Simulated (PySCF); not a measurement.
Choosing a molecule for a target property.

Each SMILES stands for a single optimised conformer of the isolated species, non-relativistic unless stated. Electronic properties by PySCF.

Dipoles, sizes and rotational constants follow the conformer. The torsions of the flexible species, by atom-mapped SMILES:
- `[CH:1]#[C:2]/[C:3]([F:4])=[CH:5]/[CH+:6][CH3:7]`: C3–C5–C6–C7 180°
- `[CH2:1]=[C:2]([CH3:3])[c:4]1[cH+:5][c:6]1[F:7]`: C1–C2–C4–C5 180°
- `[Cl:1][c:2]1[p:3][c:4]([CH:5]2[CH2:6][CH2:7]2)[cH:8][s:9]1`: P3–C4–C5–C6 -35°
- `[CH:1]#[C:2]/[C:3]([F:4])=[CH:5]\[CH+:6][CH3:7]`: C3–C5–C6–C7 180°

(1) Wanted: HOMO–LUMO gap below 7.9 eV (wB97X-D/def2-SVPD) and smallest rotational constant below 1.3 GHz (GFN2-xTB), at GFN2-xTB geometries. Which candidate meets both?
A. `F[C@@H]1C=CC=C[CH+]1`
B. `C#C/C(F)=C/[CH+]C`
C. `C=C(C)c1[cH+]c1F`
D. `[CH+](/C=C(/F)C#C)C`
E. `C1(CC1)c1pc(sc1)Cl`

(2) Wanted: HOMO energy between -15.4 eV and -15.2 eV (wB97X-D/def2-SVPD) and static isotropic polarisability below 100 au (wB97X-D/def2-SVPD), at GFN2-xTB geometries. Which candidate meets both?
A. `C1(CC1)c1pc(sc1)Cl`
B. `C=C(C)c1[cH+]c1F`
C. `F[C@@H]1C=CC=C[CH+]1`
D. `[CH+](/C=C(/F)C#C)C`
E. `C#C/C(F)=C/[CH+]C`

(3) Wanted: lowest singlet excitation between 3.8 eV and 5 eV (TDDFT wB97X-D/def2-SVPD) and electronic spatial extent ⟨r²⟩ about the centre of nuclear charge below 1500 bohr² (wB97X-D/def2-SVPD), at GFN2-xTB geometries. Which candidate meets both?
A. `Clc1pc(C2CC2)cs1`
B. `F[C@@H]1C=CC=C[CH+]1`
C. `C=C(C)c1[cH+]c1F`
D. `C#C/C(F)=C/[CH+]C`

Answers

(1) B. Computed values:
| species | HOMO–LUMO gap | smallest rotational constant |
| --- | --- | --- |
| C#C/C(F)=C/[CH+]C | 7.81 eV | 1.141 GHz |
| [CH+](/C=C(/F)C#C)C | 7.95 eV | 1.207 GHz |
| F[C@@H]1C=CC=C[CH+]1 | 8.23 eV | 1.754 GHz |
| C1(CC1)c1pc(sc1)Cl | 8.51 eV | 0.514 GHz |
| C=C(C)c1[cH+]c1F | 9.00 eV | 1.333 GHz |

(2) D. Computed values:
```
             species  HOMO energy  static isotropic polarisability
F[C@@H]1C=CC=C[CH+]1    -15.50 eV                          62.6 au
 [CH+](/C=C(/F)C#C)C    -15.24 eV                          76.8 au
   C#C/C(F)=C/[CH+]C    -15.13 eV                          82.6 au
    C=C(C)c1[cH+]c1F    -14.85 eV                          64.9 au
  C1(CC1)c1pc(sc1)Cl     -8.55 eV                         123.6 au
```

(3) B. Computed values:
```csv
species,lowest singlet excitation,electronic spatial extent ⟨r²⟩ about the centre of nuclear charge
C#C/C(F)=C/[CH+]C,3.64 eV,957 bohr²
F[C@@H]1C=CC=C[CH+]1,3.91 eV,645 bohr²
Clc1pc(C2CC2)cs1,4.53 eV,2074 bohr²
C=C(C)c1[cH+]c1F,5.27 eV,821 bohr²
```

Run times: 5 timed runs behind this (TDDFT wB97X-D/def2-SVPD; inputs of 13 to 15 atoms) took 26 to 61 s of wall time each (median 29 s), on one thread of Arm Neoverse V1 or Arm Neoverse V2. The hosts were shared with other jobs.
